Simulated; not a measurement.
A nudged elastic band was laid between two geometries of BrH + FH3Si (7 atoms, charge 0, multiplicity 1).

The calculation used an electronic-structure code, RKS B3LYP-D4/def2-SVPD.

```
movable images  : 7
climbing image  : yes
spring          : 5.0 eV/Å²
optimiser       : quadratic models (default)
start path      : through a guess of the saddle point
force threshold : 0.05 eV/Å
iteration limit : 60
end points      : relaxed
```

First end point:

```xyz
7
Properties=species:S:1:pos:R:3
Si 0.480 -0.165 -0.074
H 0.971 -0.653 1.238
H 1.567 0.454 -0.872
F -0.630 1.029 0.236
H -0.223 -1.228 -0.832
Br -3.332 0.015 2.060
H -2.306 0.665 1.294
```

Last end point:

```xyz
7
Properties=species:S:1:pos:R:3
Si -0.638 0.403 -0.361
H 0.566 -1.221 2.235
H 0.530 1.042 0.282
F -0.828 1.084 -1.837
H -0.516 -1.058 -0.553
Br -2.468 0.837 0.841
H -0.119 -0.970 2.443
```

(1) What changes between the two ends?

(2) Give the energies along the band, and the barrier.

(3) What is the geometry of the highest image?

The band took 29 iterations and about 17 core-minutes.

## Answers

(1) Bonds broken: Si1–H2, Br6–H7. Bonds formed: Si1–Br6, H2–H7. BrH + FH3Si becomes BrFH2Si + H2.

(2) It converged. The highest image is number 5 of 0 to 8, 1.69 eV above the first end and 2.20 eV above the last; the last end lies 0.52 eV below the first. Neighbouring images differ by up to 1.3 eV, so the band resolves the path poorly. A vibrational analysis at the climbing image gives one clearly imaginary mode, 948i cm⁻¹: a first-order saddle point. The orbitals stay closed-shell, which can raise the energy where a bond breaks towards radicals; this wasn't checked here.

```
image  path coordinate (Å)  energy (eV)  Si1–H2 (Å)  Br6–H7 (Å)  Si1–Br6 (Å)
    0                 0.00         0.00        1.48        1.44         4.37
    1                 0.76         0.03        1.48        1.43         4.07
    2                 1.52         0.10        1.49        1.43         4.07
    3                 2.27         0.15        1.49        1.43         3.83
    4                 3.03         0.61        1.51        1.47         3.25
    5                 3.79         1.69        1.69        1.77         2.75
    6                 4.63         0.40        2.15        2.21         2.35
    7                 5.47        -0.39        2.73        2.70         2.24
    8                 6.31        -0.52        3.29        3.37         2.23
```

(3) 
```xyz
7
Properties=species:S:1:pos:R:3:forces:R:3
Si -0.174 0.084 -0.041 0.01 0.00 0.00
H 0.100 -0.529 1.504 -0.03 0.01 0.00
H 1.256 0.479 -0.031 0.00 0.00 0.00
F -0.812 1.365 -0.834 0.00 0.00 0.00
H -0.535 -1.190 -0.681 0.00 0.00 0.00
Br -2.485 0.233 1.450 0.01 0.00 0.01
H -0.823 -0.323 1.684 0.01 0.00 -0.01
```

The run took 4.7 min on 4 threads of Arm Neoverse V2, with other jobs on the host, peak memory 0.3 GiB.
